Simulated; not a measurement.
Compare A (`C=NB(F)F`) with its isomer B (`FB1NC1F`).

Isolated molecules relaxed with PBE0-D4/def2-TZVP; ΔE leaves out vibrations. CCSD(T)/CBS adds triple-zeta CCSD(T) − MP2 to the extrapolated MP2 energy (def2 sets, frozen cores). DFT in def2-TZVPP. One conformer a species, not always the lowest.

A:

Z-matrix (Å, degrees):
```
C
N 1 1.246
H 1 1.097 2 123.4
H 1 1.094 2 120.5 3 -180.0
B 2 1.401 1 142.5 3 -0.0
F 5 1.325 2 121.0 1 93.0
F 5 1.325 2 121.0 1 -93.0
```

B:

Z-matrix (Å, degrees):
```
C
F 1 1.379
B 1 1.536 2 120.9
N 1 1.445 2 115.0 3 61.5
H 1 1.088 2 108.1 3 -164.2
F 3 1.310 1 156.1 2 -77.9
H 4 1.006 1 133.9 2 70.7
```

**Question.** Which isomer does CCSD(T)/CBS put lower? Give the gap. (An estimate is asked.)

**Answer.** Computed: A, by 60.4 kcal/mol.

**Question.** Give E(B) − E(A) in kcal/mol with BLYP-D4, CCSD/def2-TZVPP, HF/def2-TZVPP, PBE0-D4, CCSD(T)/def2-TZVPP, LDA (SPW92), CCSD(T)/def2-SVP. (Estimate.)

**Answer.** Computed: BLYP-D4 60.9, CCSD/def2-TZVPP 62.2, HF/def2-TZVPP 68.5, PBE0-D4 55.2, CCSD(T)/def2-TZVPP 61.6, LDA (SPW92) 49.7, CCSD(T)/def2-SVP 62.3. None reverses the order clearly.

**Question.** Does the order hold for the free energy at 298.15 K (harmonic terms from PBE0-D4)? (An estimate is asked.)

**Answer.** The program gave: Yes: G(B) − G(A) = +61.3 kcal/mol, for one conformer each.

Largest T1 diagnostic: 0.013.

At CCSD(T), def2-SVP lies +1.9 kcal/mol from the extrapolated value and def2-TZVPP +1.2 kcal/mol. Leaving LDA and LC-ωPBE aside and taking each functional with its dispersion term where it has one, the values, not all of them listed here, spread over 8.4 kcal/mol, from PBE-D4 to BHLYP-D4. LDA lies −4.5 kcal/mol from PBE without D4.

Wall-clock times of runs on species here (7 atoms): BLYP-D4/def2-TZVPP single point (2 runs), 1.7 to 1.9 s each; LC-wPBE/def2-TZVPP single point (2 runs), 2 to 2.4 s each; PBE0-D4/def2-TZVPP single point (2 runs), 2.1 to 2.6 s each; CCSD(T)/def2-SVP single point (2 runs), 3.1 to 3.4 s each; PBE0-D4/def2-TZVP relaxation (2 runs), 28 to 32 s each; PBE0-D4/def2-TZVP vibrational analysis (2 runs), 74 to 89 s each. They ran on 2 threads of Arm Neoverse V1 or Arm Neoverse V2. The hosts were shared with other jobs. The program was a development build.
